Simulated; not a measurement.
Isolated molecules relaxed with PBE0-D4/def2-TZVP; ΔE leaves out vibrations. CCSD(T)/CBS adds triple-zeta CCSD(T) − MP2 to the extrapolated MP2 energy (def2 sets, frozen cores). DFT in def2-TZVPP. B3LYP here is the variant with VWN-RPA as its local correlation; programs differ in this. Each species was taken in one conformer, which may not be the lowest.

`C[Si](O)(S)BF` + `N=C(N)Cl` → `N=C(N)BF` + `C[Si](O)(S)Cl`  (formal exchange of groups at a B–Si bond)

```json
{"level": "PBE-D4", "ΔE (kJ/mol)": "-171.9", "difference from CCSD(T)/CBS": "24.7"}
{"level": "r2SCAN-D4", "ΔE (kJ/mol)": "-185.5", "difference from CCSD(T)/CBS": "11.1"}
{"level": "PBE0-D4", "ΔE (kJ/mol)": "-182.6", "difference from CCSD(T)/CBS": "14.0"}
{"level": "B3LYP-D4", "ΔE (kJ/mol)": "-186.3", "difference from CCSD(T)/CBS": "10.3"}
{"level": "ωB97X-V", "ΔE (kJ/mol)": "-188.8", "difference from CCSD(T)/CBS": "7.8"}
{"level": "ωB97M-V", "ΔE (kJ/mol)": "-196.4", "difference from CCSD(T)/CBS": "0.2"}
{"level": "B2PLYP", "ΔE (kJ/mol)": "-191.6", "difference from CCSD(T)/CBS": "5.0"}
{"level": "PBE", "ΔE (kJ/mol)": "-171.0", "difference from CCSD(T)/CBS": "25.6"}
{"level": "r2SCAN", "ΔE (kJ/mol)": "-185.4", "difference from CCSD(T)/CBS": "11.2"}
{"level": "PBE0", "ΔE (kJ/mol)": "-181.9", "difference from CCSD(T)/CBS": "14.7"}
{"level": "B3LYP", "ΔE (kJ/mol)": "-184.7", "difference from CCSD(T)/CBS": "11.9"}
{"level": "HF/def2-TZVPP", "ΔE (kJ/mol)": "-203.6", "difference from CCSD(T)/CBS": "-7.0"}
{"level": "MP2/def2-TZVPP", "ΔE (kJ/mol)": "-199.1", "difference from CCSD(T)/CBS": "-2.5"}
{"level": "SCS-MP2/def2-TZVPP", "ΔE (kJ/mol)": "-196.2", "difference from CCSD(T)/CBS": "0.4"}
{"level": "CCSD/def2-TZVPP", "ΔE (kJ/mol)": "-195.1", "difference from CCSD(T)/CBS": "1.5"}
{"level": "CCSD(T)/def2-TZVPP", "ΔE (kJ/mol)": "-192.6", "difference from CCSD(T)/CBS": "4.0"}
{"level": "HF/def2-QZVPP", "ΔE (kJ/mol)": "-204.9", "difference from CCSD(T)/CBS": "-8.3"}
{"level": "MP2/def2-QZVPP", "ΔE (kJ/mol)": "-201.9", "difference from CCSD(T)/CBS": "-5.3"}
{"level": "SCS-MP2/def2-QZVPP", "ΔE (kJ/mol)": "-199.2", "difference from CCSD(T)/CBS": "-2.6"}
{"level": "HF/CBS(def2)", "ΔE (kJ/mol)": "-205.1", "difference from CCSD(T)/CBS": "-8.5"}
{"level": "MP2/CBS(def2)", "ΔE (kJ/mol)": "-203.1", "difference from CCSD(T)/CBS": "-6.5"}
{"level": "CCSD/CBS(def2)", "ΔE (kJ/mol)": "-199.1", "difference from CCSD(T)/CBS": "-2.5"}
{"level": "CCSD(T)/CBS", "ΔE (kJ/mol)": "-196.6", "difference from CCSD(T)/CBS": "0"}
```

Largest T1 diagnostic among the species: 0.014.

In def2-TZVPP, CCSD(T) changes the Hartree–Fock value by +10.9 kJ/mol (the triples alone add +2.4 kJ/mol) and MP2 changes it by +4.4 kJ/mol. From PBE to PBE0 (25 % exact exchange), in def2-TZVPP and without D4, ΔE moves by −10.8 kJ/mol.

CCSD(T)/CBS has its own doubt, a few kJ/mol and more with outer-core shells, so smaller differences from it don't rank the levels.

Wall-clock times of runs on species here (7 to 12 atoms): PBE-D4/def2-TZVPP single point (4 runs), 1.6 to 2.6 s each on 2 to 4 threads, plus one NVIDIA H100 GPU for one of the runs; B3LYP-D4/def2-TZVPP single point (4 runs), 2.3 to 4.7 s each on 2 to 4 threads, plus one NVIDIA H100 GPU for one of the runs; B97M-V/def2-TZVPP single point (2 runs), 3.8 to 7.5 s each on 2 threads; wB97M-V/def2-TZVPP single point (4 runs), 3.1 to 12 s each on 2 to 4 threads, plus one NVIDIA H100 GPU for one of the runs; PBE0-D4/def2-TZVP relaxation (4 runs), 15 to 32 s each on 2 to 4 threads, plus one NVIDIA H100 GPU for one of the runs; PBE0-D4/def2-TZVP vibrational analysis (2 runs), 54 s to 2 min each on 2 threads. They ran on various AMD EPYC, Arm Neoverse and Intel Xeon processors. The hosts and some GPUs were shared, and the program was a development build.
